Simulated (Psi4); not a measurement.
ClK (SMILES [Cl][K]), singlet, at a GFN2-xTB geometry (such geometries of metal compounds can be far from the true shape).

Here is a job for Psi4.
```
memory 2 GB

molecule {
0 1
  K    -0.00000000   -0.00000000   -1.21784993
  Cl    0.00000000    0.00000000    1.36112639
}

set basis def2-qzvp

energy('tpss')
print_variables()
```

Question: What does this run give for the total energy, dipole moment, nuclear repulsion energy, number of basis functions?

Answer: 
```json
{
 "total_energy": "-1060.2803 Eh",
 "dipole_moment": "9.46 D",
 "nuclear_repulsion_energy": "66.2760 Eh",
 "number_of_basis_functions": "126"
}
```
